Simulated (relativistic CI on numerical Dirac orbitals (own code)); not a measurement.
## Md XLI: q coefficients and field-shift factors

Calculated at this level of theory: Dirac-Coulomb-Breit CI, orbitals from a KLI potential per configuration, derivatives by finite differences, unscaled Slater integrals, QED left out (own radial code, finite nucleus).

Configuration list (outside the closed core [Kr] 4d10): 4f¹⁴5s, 4f¹⁴5p, 4f¹⁴5d, 4f¹³5s², 4f¹⁴5f, 4f¹²5s5p², 4f¹³5s5p, 4f¹³5p². Levels of other configurations are missing.

With x = (α/α₀)² − 1 an excitation energy changes as ω = ω₀ + qx; K = 2q/ω₀ is the relative enhancement. Terms are leading LS components, so labels can repeat. The field-shift factor is F = δν/δ⟨r²⟩ for the transition from the lowest level.

Lowest level 4f¹⁴5s ²S1/2.

| Level | ω₀ (cm⁻¹) | q (cm⁻¹) | K | F (GHz/fm²) |
| --- | --- | --- | --- | --- |
| 4f¹⁴5p ²P°1/2 | 721631 | 200200 | 0.555 | -8630 |
| 4f¹⁴5p ²P°3/2 | 1838103 | 1.901e+06 | 2.07 | -10100 |
| 4f¹³5s² ²F°7/2 | 2129137 | -2.55e+06 | -2.4 | 10500 |
| 4f¹³5s² ²F°5/2 | 2293413 | -2.399e+06 | -2.09 | 10500 |
| 4f¹³5s5p ⁴D7/2 | 2770012 | -2.368e+06 | -1.71 | 1910 |
| 4f¹³5s5p ²G9/2 | 2823247 | -2.354e+06 | -1.67 | 1880 |
| 4f¹³5s5p ²G7/2 | 2823478 | -2.347e+06 | -1.66 | 1860 |
| 4f¹³5s5p ²D5/2 | 2828185 | -2.35e+06 | -1.66 | 1860 |
| 4f¹⁴5d ²D3/2 | 2928681 | 1.829e+06 | 1.25 | -9840 |
| 4f¹³5s5p ⁴G5/2 | 2936335 | -2.217e+06 | -1.51 | 1940 |
| 4f¹³5s5p ²G7/2 | 2989481 | -2.202e+06 | -1.47 | 1900 |
| 4f¹³5s5p ²D5/2 | 2992100 | -2.19e+06 | -1.46 | 1890 |
| 4f¹³5s5p ⁴F3/2 | 2998321 | -2.058e+06 | -1.37 | 1640 |

At this charge energies of transitions that change n are usually good to better than 1 %, and those within a shell (Δn = 0) to a few per cent.
